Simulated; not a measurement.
Reactions of C2H6OSeSi (`C[Si]1([SeH])CO1`).

Isolated molecules relaxed with PBE0-D4/def2-TZVP; ΔE leaves out vibrations. CBS: MP2 limit from def2 TZ/QZ plus the TZ coupled-cluster correction, frozen cores. Functionals use def2-TZVPP. B3LYP here is the variant with VWN-RPA as its local correlation; programs differ in this. For Ge, Se outer-core shells are correlated without core-valence functions, which leaves a few kJ/mol of doubt a bond. Scalar relativity is left out up to krypton. Each species was taken in one conformer, which may not be the lowest.

```
                                                                                    reaction  ωB97M-V (eV)  ωB97X-V (eV)  B3LYP-D4 (eV)  CCSD(T)/CBS(def2) (eV)
         `C[Si]1([SeH])CO1` + `[CH2]1[AlH][SiH2]1` → `[SeH][SiH]1[CH2][AlH]1` + `C[SiH]1CO1`          0.05          0.06           0.03                    0.04
`C[Si]1([SeH])CO1` + `C[O][Ge]([F])([SH])[Cl]` → `C[O][Ge]([F])([Cl])[SeH]` + `C[Si]1(S)CO1`         -0.10         -0.09          -0.11                   -0.08
                 `C[Si]1([SeH])CO1` + `F[Si]1(Cl)CO1` → `F[Si]1([SeH])CO1` + `C[Si]1(Cl)CO1`         -0.06         -0.06          -0.06                   -0.04
                         `C[Si]1([SeH])CO1` + `CC(O)(F)S` → `C[Si]1(S)CO1` + `CC(O)(F)[SeH]`          0.02          0.03           0.01                    0.03
```

Largest T1 diagnostic: 0.013, for `C[SiH]1CO1`.

Wall-clock times of runs on species here (7 to 11 atoms): PBE0-D4/def2-TZVPP single point (12 runs), 2.1 to 16 s each on 2 to 4 threads, plus one NVIDIA H100 GPU for 2 of the runs; CCSD(T)/def2-TZVPP single point (12 runs), 11 s to 7 min each on 2 to 4 threads, plus one NVIDIA H100 GPU for 2 of the runs. They ran on various AMD EPYC, Arm Neoverse and Intel Xeon processors. The hosts and some GPUs were shared, so the times are rough. The program was a development build.
